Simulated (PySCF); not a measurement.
PySCF job for C2H10N2OSi, SMILES C[C@@H](N)[Si@H](N)O, PBE/def2-TZVP. Geometry optimised at r2SCAN-D4/def2-SVP. The structure was generated by enumeration; whether it is a known compound was not checked. One conformer was computed; it need not be the lowest.

```python
import numpy as np
from pyscf import gto, scf, dft, lo
from pyscf.data import radii
from pyscf.prop.polarizability import rks as pol

mol = gto.M(
    atom='''
    C    -1.44199066   -1.51354107   -0.65629972
    C    -1.08648226   -0.08041002   -0.26842572
    N    -1.51405273    0.32222179    1.08855875
    Si    0.76131339    0.38877479   -0.42469468
    N     1.77865802   -0.96225936   -0.05620306
    O     0.86383743    1.69379520    0.60969597
    H    -1.14052997   -1.73456940   -1.69385409
    H    -2.52772471   -1.70140851   -0.57406706
    H    -0.91678011   -2.23991534   -0.01318516
    H    -1.59930638    0.61304981   -0.96381502
    H    -1.20574422   -0.37727688    1.76815958
    H    -2.53401684    0.33112360    1.15543447
    H     1.13877140    0.77565879   -1.81324815
    H     2.70813491   -0.99294779   -0.46505446
    H     1.81218888   -1.33285104    0.88990335
    H     0.01452068    1.70989788    1.09974735
    ''',
    basis='def2-TZVP',
    charge=0,
    spin=0,
    max_memory=1600,
    verbose=4,
)
mf = dft.RKS(mol, xc='pbe').density_fit(auxbasis='def2-universal-jkfit')
mf.grids.level = 3
mf.conv_tol = 1e-10
mf.max_cycle = 100
mf.kernel()
mf.analyze()

# [left out here: the lines that compute and print the populations, bond orders and multipoles]
```

Log of the run:

```
PySCF version 2.14.0

[INPUT] verbose = 4
[INPUT] num. atoms = 16
[INPUT] num. electrons = 58
[INPUT] charge = 0
[INPUT] spin (= nelec alpha-beta = 2S) = 0
[INPUT] symmetry False subgroup None
[INPUT] Mole.unit = angstrom
[INPUT] Symbol           X                Y                Z      unit          X                Y                Z       unit  Magmom
[INPUT]  1 C     -1.441990660000  -1.513541070000  -0.656299720000 AA   -2.724967421581  -2.860178100581  -1.240226726429 Bohr   0.0
[INPUT]  2 C     -1.086482260000  -0.080410020000  -0.268425720000 AA   -2.053153910598  -0.151952915471  -0.507251095589 Bohr   0.0
[INPUT]  3 N     -1.514052730000   0.322221790000   1.088558750000 AA   -2.861144997850   0.608910934467   2.057077907999 Bohr   0.0
[INPUT]  4 Si     0.761313390000   0.388774790000  -0.424694680000 AA    1.438673802064   0.734677877235  -0.802556631760 Bohr   0.0
[INPUT]  5 N      1.778658020000  -0.962259360000  -0.056203060000 AA    3.361176527061  -1.818406651199  -0.106208390762 Bohr   0.0
[INPUT]  6 O      0.863837430000   1.693795200000   0.609695970000 AA    1.632416158848   3.200809039103   1.152158402551 Bohr   0.0
[INPUT]  7 H     -1.140529970000  -1.734569400000  -1.693854090000 AA   -2.155289280158  -3.277861110051  -3.200920325074 Bohr   0.0
[INPUT]  8 H     -2.527724710000  -1.701408510000  -0.574067060000 AA   -4.776707420196  -3.215196109904  -1.084829520534 Bohr   0.0
[INPUT]  9 H     -0.916780110000  -2.239915340000  -0.013185160000 AA   -1.732463324349  -4.232826534812  -0.024916341309 Bohr   0.0
[INPUT] 10 H     -1.599306380000   0.613049810000  -0.963815020000 AA   -3.022251047470   1.158496241617  -1.821346422542 Bohr   0.0
[INPUT] 11 H     -1.205744220000  -0.377276880000   1.768159580000 AA   -2.278526352077  -0.712949976330   3.341337350726 Bohr   0.0
[INPUT] 12 H     -2.534016840000   0.331123600000   1.155434470000 AA   -4.788597822636   0.625732917380   2.183454703182 Bohr   0.0
[...]
pop of  0 C 3dxy          0.00054
pop of  0 C 3dyz          0.00067
pop of  0 C 3dz^2         0.00107
pop of  0 C 3dxz          0.00054
pop of  0 C 3dx2-y2       0.00101
pop of  0 C 4dxy          0.00017
pop of  0 C 4dyz          0.00025
pop of  0 C 4dz^2         0.00021
pop of  0 C 4dxz          0.00005
pop of  0 C 4dx2-y2       0.00025
pop of  0 C 4f-3          0.00021
pop of  0 C 4f-2          0.00009
pop of  0 C 4f-1          0.00024
pop of  0 C 4f+0          0.00049
pop of  0 C 4f+1          0.00043
pop of  0 C 4f+2          0.00006
pop of  0 C 4f+3          0.00052
pop of  1 C 1s            1.99986
pop of  1 C 2s            1.04090
pop of  1 C 3s            0.00171
pop of  1 C 4s            0.00181
pop of  1 C 5s            0.00018
pop of  1 C 2px           1.21583
pop of  1 C 2py           1.03310
pop of  1 C 2pz           0.91971
pop of  1 C 3px           0.00176
pop of  1 C 3py           0.00271
pop of  1 C 3pz           0.00273
pop of  1 C 4px           0.00090
pop of  1 C 4py           0.00056
pop of  1 C 4pz           0.00038
pop of  1 C 3dxy          0.00098
pop of  1 C 3dyz          0.00230
pop of  1 C 3dz^2         0.00134
pop of  1 C 3dxz          0.00104
pop of  1 C 3dx2-y2       0.00156
pop of  1 C 4dxy          0.00050
pop of  1 C 4dyz          0.00026
pop of  1 C 4dz^2         0.00022
pop of  1 C 4dxz          0.00044
pop of  1 C 4dx2-y2       0.00022
pop of  1 C 4f-3          0.00029
pop of  1 C 4f-2          0.00011
pop of  1 C 4f-1          0.00023
pop of  1 C 4f+0          0.00031
pop of  1 C 4f+1          0.00029
pop of  1 C 4f+2          0.00010
pop of  1 C 4f+3          0.00037
pop of  2 N 1s            1.99989
pop of  2 N 2s            1.36681
pop of  2 N 3s            0.00512
pop of  2 N 4s            0.00073
pop of  2 N 5s            0.00006
pop of  2 N 2px           1.27612
pop of  2 N 2py           1.61799
pop of  2 N 2pz           1.18507
pop of  2 N 3px           0.00319
pop of  2 N 3py           0.01741
pop of  2 N 3pz           0.00357
pop of  2 N 4px           0.00047
pop of  2 N 4py           0.00092
pop of  2 N 4pz           0.00036
pop of  2 N 3dxy          0.00147
pop of  2 N 3dyz          0.00218
pop of  2 N 3dz^2         0.00098
pop of  2 N 3dxz          0.00034
pop of  2 N 3dx2-y2       0.00244
pop of  2 N 4dxy          0.00012
pop of  2 N 4dyz          0.00008
pop of  2 N 4dz^2         0.00012
pop of  2 N 4dxz          0.00007
pop of  2 N 4dx2-y2       0.00009
pop of  2 N 4f-3          0.00005
pop of  2 N 4f-2          0.00008
pop of  2 N 4f-1          0.00026
pop of  2 N 4f+0          0.00015
pop of  2 N 4f+1          0.00025
pop of  2 N 4f+2          0.00009
pop of  2 N 4f+3          0.00047
pop of  3 Si 1s           1.99998
pop of  3 Si 2s           1.99957
pop of  3 Si 3s           0.94950
pop of  3 Si 4s           0.00452
pop of  3 Si 5s           0.00040
pop of  3 Si 2px          1.99979
pop of  3 Si 2py          1.99979
pop of  3 Si 2pz          1.99979
pop of  3 Si 3px          0.66387
pop of  3 Si 3py          0.56527
pop of  3 Si 3pz          0.71844
pop of  3 Si 4px          0.00781
pop of  3 Si 4py          0.01222
pop of  3 Si 4pz          0.00845
pop of  3 Si 5px          0.00107
pop of  3 Si 5py          0.00190
pop of  3 Si 5pz          0.00094
pop of  3 Si 6px          0.00016
pop of  3 Si 6py          0.00023
pop of  3 Si 6pz          0.00013
pop of  3 Si 3dxy         0.00866
pop of  3 Si 3dyz         0.00745
pop of  3 Si 3dz^2        0.01557
pop of  3 Si 3dxz         0.00702
pop of  3 Si 3dx2-y2      0.01323
pop of  3 Si 4dxy         0.00291
pop of  3 Si 4dyz         0.00240
pop of  3 Si 4dz^2        0.00259
pop of  3 Si 4dxz         0.00151
pop of  3 Si 4dx2-y2      0.00287
pop of  3 Si 4f-3         0.00052
pop of  3 Si 4f-2         0.00051
pop of  3 Si 4f-1         0.00067
pop of  3 Si 4f+0         0.00081
pop of  3 Si 4f+1         0.00055
pop of  3 Si 4f+2         0.00039
pop of  3 Si 4f+3         0.00112
pop of  4 N 1s            1.99989
pop of  4 N 2s            1.34953
pop of  4 N 3s            0.00266
pop of  4 N 4s            0.00233
pop of  4 N 5s            0.00019
pop of  4 N 2px           1.37833
pop of  4 N 2py           1.59597
pop of  4 N 2pz           1.35666
pop of  4 N 3px           0.00502
pop of  4 N 3py           0.01614
pop of  4 N 3pz           0.00674
pop of  4 N 4px           0.00073
pop of  4 N 4py           0.00139
pop of  4 N 4pz           0.00060
pop of  4 N 3dxy          0.00177
pop of  4 N 3dyz          0.00125
pop of  4 N 3dz^2         0.00166
pop of  4 N 3dxz          0.00052
pop of  4 N 3dx2-y2       0.00131
pop of  4 N 4dxy          0.00027
pop of  4 N 4dyz          0.00028
pop of  4 N 4dz^2         0.00008
pop of  4 N 4dxz          0.00012
pop of  4 N 4dx2-y2       0.00014
pop of  4 N 4f-3          0.00017
pop of  4 N 4f-2          0.00019
pop of  4 N 4f-1          0.00043
pop of  4 N 4f+0          0.00043
pop of  4 N 4f+1          0.00004
pop of  4 N 4f+2          0.00026
pop of  4 N 4f+3          0.00049
pop of  5 O 1s            1.99993
pop of  5 O 2s            1.66430
pop of  5 O 3s            0.00348
pop of  5 O 4s            0.00139
pop of  5 O 5s            0.00015
pop of  5 O 2px           1.62088
pop of  5 O 2py           1.75840
pop of  5 O 2pz           1.67164
pop of  5 O 3px           0.00393
pop of  5 O 3py           0.00485
pop of  5 O 3pz           0.00530
pop of  5 O 4px           0.00071
pop of  5 O 4py           0.00104
pop of  5 O 4pz           0.00063
pop of  5 O 3dxy          0.00241
pop of  5 O 3dyz          0.00305
pop of  5 O 3dz^2         0.00113
pop of  5 O 3dxz          0.00216
pop of  5 O 3dx2-y2       0.00394
pop of  5 O 4dxy          0.00031
pop of  5 O 4dyz          0.00050
pop of  5 O 4dz^2         0.00017
pop of  5 O 4dxz          0.00015
pop of  5 O 4dx2-y2       0.00035
pop of  5 O 4f-3          0.00002
pop of  5 O 4f-2          0.00009
pop of  5 O 4f-1          0.00013
pop of  5 O 4f+0          0.00011
pop of  5 O 4f+1          0.00006
pop of  5 O 4f+2          0.00047
pop of  5 O 4f+3          0.00006
pop of  6 H 1s            0.87349
pop of  6 H 2s            0.00372
pop of  6 H 3s            0.00241
pop of  6 H 2px           0.00009
pop of  6 H 2py           0.00010
pop of  6 H 2pz           0.00052
pop of  7 H 1s            0.88971
pop of  7 H 2s            0.00402
pop of  7 H 3s            0.00229
pop of  7 H 2px           0.00055
pop of  7 H 2py           0.00014
pop of  7 H 2pz           0.00006
pop of  8 H 1s            0.88347
pop of  8 H 2s            0.00410
pop of  8 H 3s            0.00237
pop of  8 H 2px           0.00021
pop of  8 H 2py           0.00034
pop of  8 H 2pz           0.00018
pop of  9 H 1s            0.87488
pop of  9 H 2s            0.00396
pop of  9 H 3s            0.00244
pop of  9 H 2px           0.00032
pop of  9 H 2py           0.00031
pop of  9 H 2pz           0.00034
pop of  10 H 1s           0.77712
pop of  10 H 2s           0.00449
pop of  10 H 3s           0.00379
pop of  10 H 2px          0.00061
pop of  10 H 2py          0.00142
pop of  10 H 2pz          0.00064
pop of  11 H 1s           0.77041
pop of  11 H 2s           0.00493
pop of  11 H 3s           0.00389
pop of  11 H 2px          0.00070
pop of  11 H 2py          0.00156
pop of  11 H 2pz          0.00033
pop of  12 H 1s           1.11544
pop of  12 H 2s           0.00306
pop of  12 H 3s           0.00102
pop of  12 H 2px          0.00038
pop of  12 H 2py          0.00050
pop of  12 H 2pz          0.00315
pop of  13 H 1s           0.74916
pop of  13 H 2s           0.00497
pop of  13 H 3s           0.00393
pop of  13 H 2px          0.00069
pop of  13 H 2py          0.00117
pop of  13 H 2pz          0.00058
pop of  14 H 1s           0.76017
pop of  14 H 2s           0.00490
pop of  14 H 3s           0.00385
pop of  14 H 2px          0.00044
pop of  14 H 2py          0.00119
pop of  14 H 2pz          0.00081
pop of  15 H 1s           0.65202
pop of  15 H 2s           0.00954
pop of  15 H 3s           0.00585
pop of  15 H 2px          0.00135
pop of  15 H 2py          0.00175
pop of  15 H 2pz          0.00132
 [note: PySCF takes these on meta-Lowdin orbitals]
 ** Mulliken atomic charges  **
charge of    0C =     -0.35326
charge of    1C =     -0.23269
charge of    2N =     -0.48695
charge of    3Si =      0.99740
charge of    4N =     -0.72561
charge of    5O =     -0.75174
charge of    6H =      0.11967
charge of    7H =      0.10324
charge of    8H =      0.10932
charge of    9H =      0.11776
charge of   10H =      0.21194
charge of   11H =      0.21818
charge of   12H =     -0.12355
charge of   13H =      0.23950
charge of   14H =      0.22864
charge of   15H =      0.32816
Dipole moment(X, Y, Z, Debye): -1.37859, -2.19548,  0.70945
Mulliken charges [-0.3219 -0.1055 -0.5152  0.4568 -0.5801 -0.4835  0.1127  0.1032  0.1007
  0.1005  0.2126  0.2109 -0.0576  0.2315  0.2196  0.3154] spin [0. 0. 0. 0. 0. 0. 0. 0. 0. 0. 0. 0. 0. 0. 0. 0.]
lowdin charges [-0.3296 -0.4541 -0.148   0.0436 -0.2518 -0.125   0.1296  0.1149  0.1203
  0.1534  0.1518  0.1489 -0.0343  0.1585  0.1528  0.1692] spin [0. 0. 0. 0. 0. 0. 0. 0. 0. 0. 0. 0. 0. 0. 0. 0.]
meta_lowdin charges [-0.3533 -0.2327 -0.487   0.9974 -0.7256 -0.7517  0.1197  0.1032  0.1093
  0.1178  0.2119  0.2182 -0.1235  0.2395  0.2286  0.3282] spin [0. 0. 0. 0. 0. 0. 0. 0. 0. 0. 0. 0. 0. 0. 0. 0.]
IAO charges [-0.4352 -0.3027 -0.5571  1.1631 -0.8491 -0.8034  0.1486  0.1318  0.1382
  0.1475  0.2438  0.25   -0.1541  0.2723  0.261   0.3452] spin [0. 0. 0. 0. 0. 0. 0. 0. 0. 0. 0. 0. 0. 0. 0. 0.]
bond order C1-C2: Mayer 1.009, Wiberg (Lowdin) 1.300
bond order C1-N3: Mayer 0.004, Wiberg (Lowdin) 0.131
bond order C2-N3: Mayer 0.958, Wiberg (Lowdin) 1.379
bond order C1-Si4: Mayer 0.009, Wiberg (Lowdin) 0.139
bond order C2-Si4: Mayer 0.940, Wiberg (Lowdin) 0.986
bond order N3-Si4: Mayer 0.038, Wiberg (Lowdin) 0.147
bond order Si4-N5: Mayer 1.179, Wiberg (Lowdin) 1.527
bond order Si4-O6: Mayer 1.270, Wiberg (Lowdin) 1.677
bond order C1-H7: Mayer 0.957, Wiberg (Lowdin) 0.894
bond order C1-H8: Mayer 0.956, Wiberg (Lowdin) 0.901
bond order C1-H9: Mayer 0.954, Wiberg (Lowdin) 0.900
bond order C2-H10: Mayer 0.928, Wiberg (Lowdin) 0.804
bond order N3-H11: Mayer 0.934, Wiberg (Lowdin) 0.948
bond order N3-H12: Mayer 0.929, Wiberg (Lowdin) 0.950
bond order Si4-H13: Mayer 0.930, Wiberg (Lowdin) 0.891
bond order Si4-H14: Mayer 0.022, Wiberg (Lowdin) 0.101
bond order N5-H14: Mayer 0.920, Wiberg (Lowdin) 0.951
bond order N5-H15: Mayer 0.919, Wiberg (Lowdin) 0.956
bond order Si4-H16: Mayer 0.028, Wiberg (Lowdin) 0.119
bond order O6-H16: Mayer 0.832, Wiberg (Lowdin) 0.959
dipole / D [-1.3786 -2.1955  0.7095] traceless quadrupole (Buckingham) / D A [[ 7.6331 -5.8813 -2.1153]
 [-5.8813 -9.0257 -5.0426]
 [-2.1153 -5.0426  1.3926]]
ESP charges [-0.7096  0.4704 -0.9483  0.7265 -1.0597 -0.6447  0.1569  0.1569  0.1712
 -0.013   0.3538  0.3454 -0.1475  0.4081  0.3901  0.3436]
Isotropic polarizability 72.0427338993
Polarizability anisotropy 8.18064039161
 [note: PySCF takes this from the diagonal elements only, so it depends on the orientation; the off-diagonal elements (xy 2.76, xz -2.90, yz 2.19 bohr^3) make the true anisotropy larger]
```

The run converged.

Cost: roughly 2.7 core-minutes.
